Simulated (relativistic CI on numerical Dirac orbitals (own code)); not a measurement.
## Slater and spin-orbit integrals, Es90+

These numbers are calculated, not measured: Dirac-Coulomb-Breit CI, separate exchange-only KLI orbitals for each configuration, a model potential for QED, unscaled Slater integrals (own radial code, finite nucleus).

Slater integrals F^k, G^k are unscaled and averaged over j, outside the closed core 1s2; ζ comes from projecting the Hamiltonian with its Breit term on Σ l·s of the shell.

- 2s²2p⁵: ζ(2p) = 3.0478e+07 cm⁻¹; <r>(2p) = 0.04663, <r^2>(2p) = 0.002704 (bohr units).
- 2s²2p⁴3s: F^2(2p,2p) = 1.9562e+06, ζ(2p) = 3.0737e+07, G^1(2p,3s) = 227850 cm⁻¹; <r>(2p) = 0.04644, <r^2>(2p) = 0.002682, <r>(3s) = 0.1205, <r^2>(3s) = 0.01675 (bohr units).
- 2s²2p⁴3p: F^2(2p,2p) = 1.9554e+06, ζ(2p) = 3.074e+07, F^2(2p,3p) = 576220, G^0(2p,3p) = 248820, G^2(2p,3p) = 256880, ζ(3p) = 8.7429e+06 cm⁻¹; <r>(2p) = 0.04646, <r^2>(2p) = 0.002684, <r>(3p) = 0.1218, <r^2>(3p) = 0.01736 (bohr units).

Averages of the first 10 configurations, taken without configuration mixing, which lowers the lowest level and can move excited configurations by several eV; other configurations of the list can lie among them:

```json
{"Configuration": "2s²2p⁵", "Parity": "odd", "States": "6", "Average energy above the lowest level (eV)": "1891.0"}
{"Configuration": "2s2p⁶", "Parity": "even", "States": "2", "Average energy above the lowest level (eV)": "6448.1"}
{"Configuration": "2s²2p⁴3s", "Parity": "even", "States": "30", "Average energy above the lowest level (eV)": "18784.7"}
{"Configuration": "2s²2p⁴3p", "Parity": "odd", "States": "90", "Average energy above the lowest level (eV)": "20092.8"}
{"Configuration": "2s²2p⁴3d", "Parity": "even", "States": "150", "Average energy above the lowest level (eV)": "21050.3"}
{"Configuration": "2p⁶3s", "Parity": "even", "States": "2", "Average energy above the lowest level (eV)": "27914.1"}
{"Configuration": "2p⁶3p", "Parity": "odd", "States": "6", "Average energy above the lowest level (eV)": "29200.8"}
{"Configuration": "2p⁶3d", "Parity": "even", "States": "10", "Average energy above the lowest level (eV)": "30159.9"}
{"Configuration": "2s2p⁵3s", "Parity": "odd", "States": "24", "Average energy above the lowest level (eV)": "23302.9"}
{"Configuration": "2s2p⁵3p", "Parity": "even", "States": "72", "Average energy above the lowest level (eV)": "24600.2"}
```

Time and hardware: the run behind this took 0.61 s on one thread (processor not recorded).
